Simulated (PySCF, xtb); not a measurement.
C4H2Cl3F, SMILES C=C=C(Cl)C(F)(Cl)Cl. One conformer was computed; it need not be the lowest.

Harmonic wavenumbers (cm⁻¹) from GFN2-xTB in xtb at its own minimum, in rising order: 31, 108, 121, 141, 222, 261, 332, 341, 369, 450, 459, 498, 566, 706, 759, 874, 937, 955, 1077, 1260, 1407, 2062, 3080, 3091.

Q: What does PBE-D3(BJ)/def2-SVP (PySCF) give at its own minimum? (Estimate from the structure and the level; the computed values follow.)

A: 46, 129, 136, 165, 246, 278, 365, 365, 391, 485, 518, 522, 573, 787, 806, 855, 946, 1017, 1147, 1236, 1399, 2020, 3050, 3137. Paired by order, the mean absolute difference is 31 cm⁻¹ and the zero-point energies are 28.7 and 29.5 kcal/mol.
